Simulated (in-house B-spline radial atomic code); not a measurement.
Configurations of Po6+, with energies counted from [Xe] 4f14 5d10. Level of theory: Dirac-Hartree-Fock, average of configuration, Fermi nucleus of rms radius 5.5628 fm; calculated with a radial B-spline atomic code at the basis-set limit. Energies include first-order Breit, QED and recoil terms.

Occupations are held fixed; configurations that lie above the ionisation limit could autoionise.

```json
{"configuration": "[Xe] 4f14 5d9 7s1", "E - E(ref) (eV)": "65.246", "highest orbital": "7s1/2", "its <r> (bohr)": "3.317"}
{"configuration": "[Kr] 4d10 4f14 5s2 5p5 5d10 6f1", "E - E(ref) (eV)": "164.32", "highest orbital": "6f7/2", "its <r> (bohr)": "3.872"}
{"configuration": "[Kr] 4d10 4f14 5s2 5p5 5d10 7d1", "E - E(ref) (eV)": "165.32", "highest orbital": "7d5/2", "its <r> (bohr)": "4.582"}
{"configuration": "[Kr] 4d10 4f14 5s2 5p5 5d10 8f1", "E - E(ref) (eV)": "179.75", "highest orbital": "8f7/2", "its <r> (bohr)": "8.813"}
{"configuration": "[Kr] 4d10 4f14 5s2 5p5 5d10 7g1", "E - E(ref) (eV)": "180.76", "highest orbital": "7g7/2", "its <r> (bohr)": "8.859"}
{"configuration": "[Kr] 4d10 4f14 5s2 5p5 5d10 9g1", "E - E(ref) (eV)": "186.22", "highest orbital": "9g7/2", "its <r> (bohr)": "15.64"}
{"configuration": "[Xe] 4f13 5d10 8s1", "E - E(ref) (eV)": "232.75", "highest orbital": "8s1/2", "its <r> (bohr)": "5.199"}
{"configuration": "[Xe] 4f13 5d10 9g1", "E - E(ref) (eV)": "252.17", "highest orbital": "9g7/2", "its <r> (bohr)": "15.64"}
{"configuration": "[Kr] 4d9 4f14 5s2 5p6 5d10 5f1", "E - E(ref) (eV)": "515.08", "highest orbital": "5f7/2", "its <r> (bohr)": "1.895"}
{"configuration": "[Kr] 4d9 4f14 5s2 5p6 5d10 8s1", "E - E(ref) (eV)": "536.85", "highest orbital": "8s1/2", "its <r> (bohr)": "5.198"}
{"configuration": "[Kr] 4d9 4f14 5s2 5p6 5d10 9p1", "E - E(ref) (eV)": "547.44", "highest orbital": "9p3/2", "its <r> (bohr)": "8.325"}
{"configuration": "[Kr] 4d9 4f14 5s2 5p6 5d10 9f1", "E - E(ref) (eV)": "553.36", "highest orbital": "9f7/2", "its <r> (bohr)": "11.87"}
```

Order these further configurations by energy, lowest first.
A. [Xe] 4f14 5d9 7f1
B. [Kr] 4d9 4f14 5s2 5p6 5d10 9s1
C. [Kr] 4d9 4f14 5s2 5p6 5d10 6g1
D. [Kr] 4d10 4f14 5s2 5p5 5d10 8s1
E. [Xe] 4f14 5d9 9p1

A (88.814 eV), E (92.125 eV), D (166.9 eV), B (545.53 eV), C (545.85 eV).

How far above the reference does [Xe] 4f14 5d9 6f1 lie?

79.159 eV; its least bound orbital is 6f7/2 with <r> = 3.893 bohr.

How far above the reference does [Xe] 4f13 5d10 7s1 lie?

216.23 eV; its least bound orbital is 7s1/2 with <r> = 3.295 bohr.

How far above the reference does [Xe] 4f13 5d10 8g1 lie?

249.95 eV; its least bound orbital is 8g7/2 with <r> = 12.04 bohr.

One of these lies 145.3 eV from the reference. Which?
A. [Kr] 4d9 4f14 5s2 5p6 5d10 8g1
B. [Kr] 4d10 4f14 5s2 5p5 5d10 9d1
C. [Kr] 4d9 4f14 5s2 5p6 5d10 7f1
D. [Kr] 4d10 4f14 5s2 5p5 5d10 5f1

D.

Run times: 26 timed runs behind this took 1.4 to 1.9 s of wall time each (median 1.5 s), on one thread (processor not recorded).
